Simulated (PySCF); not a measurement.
CH5N2S, doublet, geometry from GFN2-xTB of the parent state (a state made from the parent by changing its charge; the spin is typed, not shown lowest); MP2/STO-3G (PySCF).

Input for PySCF:
```python
from pyscf import gto, scf, mp

mol = gto.M(
    atom='''
N     1.13272355   -1.07190807   -0.25474547
C     0.11655556   -0.23660274   -0.05111200
N    -1.24763856   -0.93480136   -0.13643960
S     0.10764279    1.34012233    0.26005663
H     1.04219021   -2.05795163   -0.44565705
H     2.06805560   -0.69319618   -0.21595456
H    -1.95790376   -0.20395163    0.03487192
H    -1.35329073   -1.67200907    0.57652211
H    -1.41626422   -1.34826633   -1.06572110
''',
    basis='sto-3g',
    spin=1,
    verbose=4,
)

mf = scf.UHF(mol)
mf.kernel()

pt = mp.MP2(mf)
pt.kernel()
print('E(MP2) = %.10f' % pt.e_tot)
```

What does PySCF print? Leave out banner, timings and long lists.


```
PySCF version 2.14.0

[INPUT] verbose = 4
[INPUT] num. atoms = 9
[INPUT] num. electrons = 41
[INPUT] charge = 0
[INPUT] spin (= nelec alpha-beta = 2S) = 1
[INPUT] symmetry False subgroup None
[INPUT] Mole.unit = angstrom
[INPUT] Symbol           X                Y                Z      unit          X                Y                Z       unit  Magmom
[INPUT]  1 N      1.132723550000  -1.071908070000  -0.254745470000 AA    2.140537284345  -2.025612683011  -0.481399169774 Bohr   0.0
[INPUT]  2 C      0.116555560000  -0.236602740000  -0.051112000000 AA    0.220258086695  -0.447114378922  -0.096587681679 Bohr   0.0
[INPUT]  3 N     -1.247638560000  -0.934801360000  -0.136439600000 AA   -2.357695180847  -1.766518551271  -0.257833476545 Bohr   0.0
[INPUT]  4 S      0.107642790000   1.340122330000   0.260056630000 AA    0.203415392384   2.532464177114   0.491435807577 Bohr   0.0
[INPUT]  5 H      1.042190210000  -2.057951630000  -0.445657050000 AA    1.969454066603  -3.888964958302  -0.842169769982 Bohr   0.0
[INPUT]  6 H      2.068055600000  -0.693196180000  -0.215954560000 AA    3.908058694373  -1.309950930795  -0.408094973751 Bohr   0.0
[INPUT]  7 H     -1.957903760000  -0.203951630000   0.034871920000 AA   -3.699901884656  -0.385412723359   0.065898378238 Bohr   0.0
[INPUT]  8 H     -1.353290730000  -1.672009070000   0.576522110000 AA   -2.557348846613  -3.159639220089   1.089468892656 Bohr   0.0
[INPUT]  9 H     -1.416264220000  -1.348266330000  -1.065721100000 AA   -2.676351495821  -2.547854106672  -2.013921004170 Bohr   0.0

nuclear repulsion = 165.978657776492
number of shells = 19
number of NR pGTOs = 87
number of NR cGTOs = 29
basis = sto-3g
ecp = {}

******** <class 'pyscf.scf.uhf.UHF'> ********
method = UHF
initial guess = minao
damping factor = 0
level_shift factor = 0
DIIS = <class 'pyscf.scf.diis.CDIIS'>
diis_start_cycle = 1
diis_space = 8
diis_damp = 0
SCF conv_tol = 1e-09
SCF conv_tol_grad = None
SCF max_cycles = 50
direct_scf = True
direct_scf_tol = 1e-13
number electrons alpha = 21  beta = 20
Set gradient conv threshold to 3.16228e-05
init E= -541.60433213256

cycle= 1 E= -540.647939015207  delta_E= 0.956  |g|= 0.32  |ddm|= 2.86
cycle= 2 E= -540.739892246588  delta_E= -0.092  |g|= 0.107  |ddm|= 0.76
cycle= 3 E= -540.748687252156  delta_E= -0.0088  |g|= 0.0327  |ddm|= 0.187
cycle= 4 E= -540.750176497539  delta_E= -0.00149  |g|= 0.00982  |ddm|= 0.0863
cycle= 5 E= -540.750401229461  delta_E= -0.000225  |g|= 0.00325  |ddm|= 0.0417
cycle= 6 E= -540.750432931936  delta_E= -3.17e-05  |g|= 0.00173  |ddm|= 0.0147
cycle= 7 E= -540.750441710018  delta_E= -8.78e-06  |g|= 0.000894  |ddm|= 0.0076
cycle= 8 E= -540.7504453716  delta_E= -3.66e-06  |g|= 0.000354  |ddm|= 0.00647
cycle= 9 E= -540.750445894288  delta_E= -5.23e-07  |g|= 0.000105  |ddm|= 0.00274
cycle= 10 E= -540.750445930077  delta_E= -3.58e-08  |g|= 3.15e-05  |ddm|= 0.000709
cycle= 11 E= -540.750445932291  delta_E= -2.21e-09  |g|= 1.44e-05  |ddm|= 0.000139
cycle= 12 E= -540.750445932767  delta_E= -4.75e-10  |g|= 5.37e-06  |ddm|= 6.07e-05
Extra cycle  E= -540.750445932804  delta_E= -3.68e-11  |g|= 3.51e-06  |ddm|= 9.4e-06
converged SCF energy = -540.750445932804  <S^2> = 0.756727  2S+1 = 2.0067157

******** <class 'pyscf.mp.ump2.UMP2'> ********
nocc = (np.int64(21), np.int64(20)), nmo = (29, 29)
E(UMP2) = -540.911667127239  E_corr = -0.161221194435193
E(SCS-UMP2) = -540.920295244147  E_corr = -0.169849311343457
E_corr(same-spin) = -0.0272493715139711
E_corr(oppo-spin) = -0.133971822921222
E(MP2) = -540.9116671272
```
